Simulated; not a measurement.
A geometry optimisation was started from the structure below. [HfF5]−, start shape: square pyramidal.

```xyz
6

Hf     0.0000     0.0000    -0.0632
F      0.0000     0.0000     2.1903
F      2.2043     0.0000    -0.5318
F      0.0000     2.2043    -0.5318
F     -2.2043     0.0000    -0.5318
F      0.0000    -2.2043    -0.5318
```
Charge -1, spin multiplicity 1.

**Question.** Where does a relaxation with PBE0/def2-TZVPD with def2 ECPs, restricted take it?

**Answer.** After 7 energy evaluations the energy has fallen by 80.2 kcal/mol and the intended bonds are there, in a shape that is square pyramidal. The end point (C4v): first-order saddle, 69i cm⁻¹. The lowest imaginary mode moves mainly F4, F3, F6, F5. The symmetry of the start probably held the run here.
Followed downhill from there, the structure relaxes by a further 1.98 kcal/mol and now the bonds are those of the previous point, in a shape that is trigonal bipyramidal (now against before: sorted bond angles differing by up to 30°). The end point (D3h): minimum.

Final geometry:
```xyz
6

Hf     0.0000     0.0000     0.0002
F      0.0000     0.0000     1.9532
F      1.6915     0.0000    -0.9758
F      0.0000     1.9848    -0.0010
F     -1.6915     0.0000    -0.9758
F      0.0000    -1.9848    -0.0010
```

Spin–orbit coupling is left out, which matters for heavy atoms. Bonds are judged by distance (1.2 times the sum of covalent radii, 1.32 for bridging hydrogen, 1.5 where pieces are held stiffly; atoms across a flat four-ring of two O, N, S or halogen bridges, and doubly bridged s-block atoms, are not joined).
